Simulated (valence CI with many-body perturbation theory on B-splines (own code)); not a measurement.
# Og2+: magnetic and hyperfine properties of the levels

Computed by relativistic CI+MBPT: six valence electrons over a frozen Dirac-Fock core [Rn] 5f14 6d10, a basis of 9 s, 9 p, 8 d, 6 f, 3 g, 1 h functions for each j, with the one-electron correlation potential Σ1, the two-electron term Σ2, the three-electron term Σ3, Breit, model QED; selected CI, second order for the rest, scaled by the run's own slope (own B-spline code, finite nucleus).

No measured spectrum was set against this ion. As an estimate, levels hold to about 250 cm⁻¹ or 0.2 % of their energy and the worst to 1 %, as in measured heavy ions of charge 2 to 7. Among the levels kept, up to 490 cm⁻¹ of a level comes from second order outside the variational space, and about a tenth of that is noise between levels of different J, which matters for small intervals. The start configuration was taken from a lighter ion of the sequence.

A/g_I is the dipole constant over the nuclear g factor μ/I (μ in nuclear magnetons, uniformly magnetised nucleus), B/Q the quadrupole constant per barn. Both hold the static response of the core; the bare values leave it out. Large factors of s and p1/2 electrons are usually good to 5 to 10 %; those of open d and f shells near neutrality can be off by tens of per cent, and small factors of p3/2, d and f electrons come from cancelling terms and can be off by a factor of two or in sign, in half-filled shells by more. B is blank for J = 1/2, where it vanishes, and for nearly pure S terms. Energies count from the lowest level. Levels with J = 0 are left out.

Levels are named by their leading jj configuration (3d3/2^4 stands for four electrons in 3d with j = 3/2), which in mixed levels can hold well under half, so a name can repeat and another be missing.

```
                         Level  E (cm⁻¹)      g  A/g_I (MHz)  A/g_I bare  B/Q (MHz/b)  B/Q bare
    (7s^2 7p1/2^2 7p3/2^2) J=2       0.0  1.350        -2070       -1600         1940      1710
   (7s^2 7p1/2^2 7p3/2 8s) J=2     67800  1.531        18900       17800         5330      4350
   (7s^2 7p1/2^2 7p3/2 8s) J=1     70691  1.184       -19900      -18300         3380      2810
(7s^2 7p1/2^2 7p3/2 7d3/2) J=2     85720  1.001         -813        -697         -394      -398
(7s^2 7p1/2^2 7p3/2 7d3/2) J=3     87933  1.170        -1320       -1120         3600      2760
      (7s^2 7p1/2 7p3/2^3) J=1     89085  1.509       -44600      -40800        -3140     -2620
(7s^2 7p1/2^2 7p3/2 7d3/2) J=1     89187  1.186        -1640       -1400        -2030     -1540
(7s^2 7p1/2^2 7p3/2 7d5/2) J=4     89997  1.264        -1140        -930         4730      3510
      (7s^2 7p1/2 7p3/2^3) J=2     92924  1.154        34100       31900        -5910     -4990
(7s^2 7p1/2^2 7p3/2 7d5/2) J=2     93056  1.301         -356        -258        -3620     -2990
(7s^2 7p1/2^2 7p3/2 8p1/2) J=1     94103  1.475        -9670       -8630         2580      2110
(7s^2 7p1/2^2 7p3/2 8p1/2) J=2     94727  1.197        10100        9560         2950      2370
(7s^2 7p1/2^2 7p3/2 7d5/2) J=3     98393  1.156         -669        -476         1210       894
(7s^2 7p1/2^2 7p3/2 7d5/2) J=1    101308  1.005         1280        1110          814       610
(7s^2 7p1/2^2 7p3/2 8p3/2) J=3    110824  1.349         -983        -769         6750      5530
(7s^2 7p1/2^2 7p3/2 8p3/2) J=1    111085  1.411         -800        -687        -2490     -2030
(7s^2 7p1/2^2 7p3/2 8p3/2) J=2    112705  1.332         -972        -733          564       489
(6f5/2 7s^2 7p1/2^2 7p3/2) J=3    115153  0.970         -704        -441        -1700     -1600
(6f5/2 7s^2 7p1/2^2 7p3/2) J=4    117045  1.156         -864        -668         1290       748
(6f7/2 7s^2 7p1/2^2 7p3/2) J=5    118778  1.213         -829        -703         4080      2840
(6f5/2 7s^2 7p1/2^2 7p3/2) J=2    118905  0.937         1380        1450        -3520     -2930
(6f7/2 7s^2 7p1/2^2 7p3/2) J=3    119639  1.182        -43.7       -56.8        -4360     -3770
(6f5/2 7s^2 7p1/2^2 7p3/2) J=1    119782  0.466          919        1050          384       215
(6f7/2 7s^2 7p1/2^2 7p3/2) J=4    122779  1.074         -507        -334         1570      1020
(6f7/2 7s^2 7p1/2^2 7p3/2) J=2    124490  1.010          431         299          929       528
```

Cost: the calculation behind this took 21 min on one thread of Intel Xeon at 2.3 GHz. The host was shared, so the time is rough.
